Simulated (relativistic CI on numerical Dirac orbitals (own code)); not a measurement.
Method of calculation: Dirac-Coulomb-Breit CI, orbitals from a KLI potential per configuration, model QED (radiative potential, 1s self-energy scaled to tabulated hydrogen-like ionisation energies), unscaled Slater integrals (own radial code, finite nucleus).

The strongest absorption lines from the ground level of an ion, among the configurations computed and to levels below about 287 eV (vacuum wavelength in nm, gf): 4.8697 (7.4), 5.1866 (0.063), 5.3510 (0.059), 6.2288 (0.66).

Question: Which ion is it?
A. Cn40+
B. Mt37+
C. Lr31+
D. Mc43+

Answer: B. Mt37+ has 72 electrons and the ground level 5s2.5p6.5d4 3P_0; the strongest line goes to 5s2.5p6.5d3.5f 3D°_1. The pattern of lines fixes the number of electrons, and along that sequence the line energies rise steadily with the charge (about as its square where n changes within one kind of shell, about linearly where n is kept but much faster in heavy ions where fine structure, which grows about as Z⁴, sets the gap, and irregularly where shells cross), which fixes Z. Configurations outside the model, such as inner-shell arrays, can give stronger lines. At this charge energies of transitions that change n are usually good to better than 1 %, and those within a shell (Δn = 0) to a few per cent. Terms inside the open d or f shell come out 10 to 20 % too wide with unscaled integrals.

LS names give the leading component of a level, which can be under half, so a name can repeat, a term be missing and a line seem to break the LS rules.

Timing: the calculation behind this needed 2.4 s (wall time) on one thread of Intel Xeon Platinum 8488C (Sapphire Rapids). The host was shared with other jobs, which can slow a run.
